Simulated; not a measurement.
A made-up structure of CH3OSi2 (charge +1), closed shell:

O1  (-1.925, -1.999, -0.145)
Si2  (-0.915, -0.807, 0.012)
C3  (0.537, -0.064, -0.307)
Si4  (1.169, 1.455, 0.223)
H5  (1.326, -0.755, -0.461)
H6  (0.472, 2.405, 1.108)
H7  (2.513, 1.833, -0.247)
(Å)

It is relaxed with PBE-D4/def2-SVP and then PBE0-D4/def2-TZVP. Atoms count as bonded within 1.22 times the sum of their covalent radii (H–H: 0.88 Å). The end point is not checked to be a true minimum.

Task: Does its bonding change? (A judgement: the text doesn't fix the answer.)

Result: Computed: No: no bond forms or breaks.

Where it ends: The first stage lowers the energy by 0.64 eV in 8 steps. It ends as CH₃OSi₂ ([O][Si][CH][SiH2]), total charge +1:
O1  (-2.127, -1.510, 0.184)
Si2  (-0.766, -0.944, -0.058)
C3  (0.782, -0.210, -0.296)
Si4  (1.153, 1.400, 0.237)
H5  (1.524, -0.824, -0.807)
H6  (0.120, 2.193, 0.923)
H7  (2.491, 1.962, 0.001)
(Å)

Labels in which every atom is bracketed show which atoms are joined, not bond orders.

For scale, one of the runs: PBE0-D4/def2-TZVP relaxation, 154 basis functions, launched by `dft run in.yaml --threads 2 --pin off --events-out ev --progress --plain --max-ram 4352MiB`. Hardware: 2 CPU threads of an Arm Neoverse V1, shared host. Wall time about 24 s.
